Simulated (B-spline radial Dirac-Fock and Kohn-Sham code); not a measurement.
## Compton profile of Ra⁷⁹⁺

System: radium as Ra⁷⁹⁺ in the configuration [He] 2s2 2p5.

Level of theory: the impulse approximation on configuration-average Dirac-Fock orbitals; a radial B-spline solver. pz is in atomic units of momentum; subshell profiles are per electron, for a selection of subshells; open shells are spread over both j values by their weights.

```
 pz   J total   J 2s1/2   J 2p1/2   J 2p3/2
  0    0.1455    0.0277    0.0134    0.0155
1.4    0.1451    0.0275    0.0134    0.0155
1.6    0.1450    0.0275    0.0134    0.0155
1.8    0.1449    0.0274    0.0134    0.0155
  2    0.1447    0.0274    0.0134    0.0155
2.5    0.1443    0.0272    0.0134    0.0155
  3    0.1438    0.0269    0.0134    0.0155
  4    0.1426    0.0263    0.0134    0.0155
  5    0.1410    0.0256    0.0134    0.0155
  7    0.1368    0.0237    0.0134    0.0154
 10    0.1284    0.0202    0.0132    0.0152
 15    0.1103    0.0138    0.0125    0.0141
 20   0.09005   0.00829    0.0113    0.0122
 30   0.05479   0.00233   0.00785   0.00744
 40   0.03252  0.000851   0.00470   0.00383
 60   0.01326  0.000688   0.00145  0.000874
100  0.003536  0.000312  0.000178  6.30e-05
```

J(0) = 0.1455. The 2s1/2 subshell gives the largest part, 38 %.

Mean momentum ⟨p⟩ by subshell (a.u.): 1s1/2 103, 2s1/2 37.4, 2p1/2 48.4, 2p3/2 40.2.

Values without a named source are computed, but for edge energies of neutral atoms, which are taken from tables.
